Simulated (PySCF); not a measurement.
C₇H₇FNO (charge +1).
SMILES with atom numbers: `[CH3:1][C:2]#[C:3][c:4]1[o:5][cH:6][n+:7]([CH3:8])[c:9]1[F:10]`

Cartesian coordinates in Å at the GFN2-xTB level; atoms count from 1:
```
atom  x, y, z in Å
C1     4.1057   -0.4982   -0.4356
C2     2.7369   -0.2206   -0.1569
C3     1.5717    0.0036    0.0765
C4     0.2333    0.2749    0.3462
O5    -0.1828    1.4697    0.8450
C6    -1.4775    1.4330    0.9931
N7    -1.9710    0.2637    0.6183
C8    -3.3411   -0.1766    0.6295
C9    -0.9038   -0.4924    0.2013
F10   -1.0780   -1.7133   -0.2315
H11    4.6579    0.4331   -0.5548
H12    4.5405   -1.0649    0.3883
H13    4.1877   -1.0891   -1.3474
H14   -2.0188    2.2779    1.3784
H15   -3.9739    0.6051    1.0411
H16   -3.6622   -0.4136   -0.3862
H17   -3.4317   -1.0803    1.2342
```

Definitions: NICS(0) = −σiso at the ring centroid; NICS(1) = −σiso and NICS(1)zz = −σzz at ±1 Å along the ring normal z. Level: GIAO PBE0/pcSseg-1 (PySCF, non-relativistic, gas phase) on the GFN2-xTB geometry, one conformer.

Ring bond lengths (Å), with Mayer bond orders in brackets: C4–O5 1.360 (0.95), O5–C6 1.304 (1.24), C6–N7 1.323 (1.33), N7–C9 1.373 (1.07), C9–C4 1.379 (1.52).

**Question.** Give the NICS values of each ring in ppm.

**Answer.** 
| ring | type | NICS(0) | NICS(1), two faces | NICS(1)zz, two faces | rms pucker (Å) | centre to ring atoms, mean (Å) |
| --- | --- | --- | --- | --- | --- | --- |
| C4–O5–C6–N7–C9 | 5-membered ring with N and O; formal bonds all aromatic | -13.5 | -9.0 / -9.0 | -21.5 / -21.5 | 0.00 | 1.15 |

**Question.** What do they say, and how far can they be read as aromaticity?

**Answer.** 
- C4–O5–C6–N7–C9: mean NICS(1)zz -21.5 ppm, shielded. The ring is flat and has no four-coordinate atom; by the NICS criterion it is aromatic.

**Question.** What does the geometric index give? HOMA = 1 − mean of α(R − Ropt)² over the ring bonds, with Krygowski's 1993 parameters (CC: Ropt 1.388 Å, α 257.7 Å⁻²; CN: Ropt 1.334 Å, α 93.52 Å⁻²; CO: Ropt 1.265 Å, α 157.38 Å⁻²).

**Answer.** 
- C4–O5–C6–N7–C9: HOMA 0.64; the largest term is that of C4–O5, α(R − Ropt)² = 1.42.

Rough CPU time on one thread of a shared machine: about 1.6 min. This is the whole shielding run at PBE0/pcSseg-1, SCF included.

Timing: the PBE0/pcSseg-1 NMR shielding run behind this (17 atoms in its input) took 97 s on one thread (processor not recorded).
